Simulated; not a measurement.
(Me2Al-mu-H)2 (C4H14Al2). The state is a singlet with charge 0. Geometry PBE0-D4/def2-SVP; atoms count from 1.

Cartesian coordinates in Å:
```
Al 1.002 -0.091 0.836
Al -1.002 0.092 -0.836
C 2.792 -0.066 0.048
C 0.538 -0.239 2.730
C -0.538 0.240 -2.731
C -2.792 0.065 -0.048
H -0.026 -1.157 -0.096
H 0.026 1.158 0.096
H 3.387 0.779 0.433
H 3.348 -0.987 0.291
H 2.765 0.023 -1.050
H 0.932 -1.172 3.167
H 0.967 0.594 3.313
H -0.551 -0.230 2.896
H 0.551 0.223 -2.897
H -0.975 -0.588 -3.315
H -0.925 1.178 -3.164
H -2.764 -0.022 1.050
H -3.350 0.985 -0.292
H -3.386 -0.781 -0.432
```

Q: Estimate the Mulliken populations from the PBE0/def2-TZVP orbitals of the program.

A: 
| atom | charge (e) |
| --- | --- |
| Al1 | 0.46 |
| Al2 | 0.46 |
| C3 | -0.60 |
| C4 | -0.60 |
| C5 | -0.60 |
| C6 | -0.60 |
| H7 | -0.09 |
| H8 | -0.09 |
| H9 | 0.14 |
| H10 | 0.14 |
| H11 | 0.14 |
| H12 | 0.14 |
| H13 | 0.14 |
| H14 | 0.14 |
| H15 | 0.14 |
| H16 | 0.14 |
| H17 | 0.14 |
| H18 | 0.14 |
| H19 | 0.14 |
| H20 | 0.14 |
Mulliken values depend strongly on the basis.

Q: And the Mayer bond orders between heavy atoms (over 0.3)?

A: Al1–Al2 0.36 (2.62 Å); Al1–C3 0.99 (1.96 Å); Al1–C4 0.99 (1.96 Å); Al2–C5 0.99 (1.96 Å); Al2–C6 0.99 (1.96 Å).
